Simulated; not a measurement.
`[SiH3]B[CH2][GaH2]` + `[CH3][AlH][SH]` → `[CH3][AlH][S][GaH2]` + `CB[SiH3]` at 400 K and 1 bar (ligand exchange at a Ga–C bond).

Program: an electronic-structure code. Geometries: PBE0-D4/def2-TZVP. ΔE: electronic, gas phase. CCSD(T)/CBS adds triple-zeta CCSD(T) − MP2 to the extrapolated MP2 energy (def2 sets, frozen cores). This one scheme is used for every species. For Ga outer-core shells are correlated without core-valence functions, which leaves a few kJ/mol of doubt a bond. Scalar relativity is left out up to krypton. One conformer a species, not always the lowest.

```
              species  CCSD(T)/CBS energy (Eh)  H − E (kJ/mol)  S (J/(mol·K))
 `[SiH3]B[CH2][GaH2]`              -2280.64334           239.5          417.8
     `[CH3][AlH][SH]`               -680.89694           163.7          347.3
`[CH3][AlH][S][GaH2]`              -2605.46238           190.7          430.8
           `CB[SiH3]`               -356.10570           218.4          345.4
```

H − E and S are ideal-gas, rigid-rotor, harmonic terms from PBE0-D4/def2-TZVP, for one conformer and one mirror image of each species. 1 Eh = 2625.50 kJ/mol, R = 8.31446 J/(mol·K).

**Question.** By hand: ΔE, ΔH, ΔS and ΔG.

**Answer.** ΔE = (-2605.46238) + (-356.10570) − (-2280.64334) − (-680.89694) = -0.02780 Eh = -73.0 kJ/mol. Δ(H − E) = 190.7 + 218.4 − 239.5 − 163.7 = 5.9, so ΔH = -67.1 kJ/mol. ΔS = 430.8 + 345.4 − 417.8 − 347.3 = 11.1 J/(mol·K). ΔG = -67.1 − 400 × (11.1)/1000 = -71.5 kJ/mol.

**Question.** By hand: the equilibrium constant, and the temperature at which ΔG would vanish if ΔH and ΔS stayed fixed.

**Answer.** log₁₀ K = −ΔG/(RT ln 10) = 9.3. ΔH and −TΔS have one sign here, so there is no such temperature.

The number of gas molecules stays the same, so ΔS is small and ΔH decides. A doubt of 5 kJ/mol in ΔE shifts log₁₀ K by 0.7 here. Other conformers and mirror images would add mixing entropy, several J/(mol·K) or more a flexible species. Modes under 60 cm⁻¹, often nearly free rotors, make the harmonic entropy too high. These are equilibria of isolated gas molecules and say nothing of rates. Largest T1 diagnostic: 0.013 (customary marks: 0.02 for closed shells, 0.045 for open ones).

ΔS is within the doubt of such terms, so its sign, and with it that verdict, could turn.

Wall times of runs on species here (8 to 12 atoms): PBE0-D4/def2-TZVP relaxation (4 runs), 19 s to 1.7 min each; PBE0-D4/def2-TZVP vibrational analysis (4 runs), 93 s to 2.4 min each. They ran on 2 to 4 threads of AMD EPYC 9R14 or Intel Xeon 6975P-C (where recorded). Some hosts were shared, so the times are rough. The program was a development build.
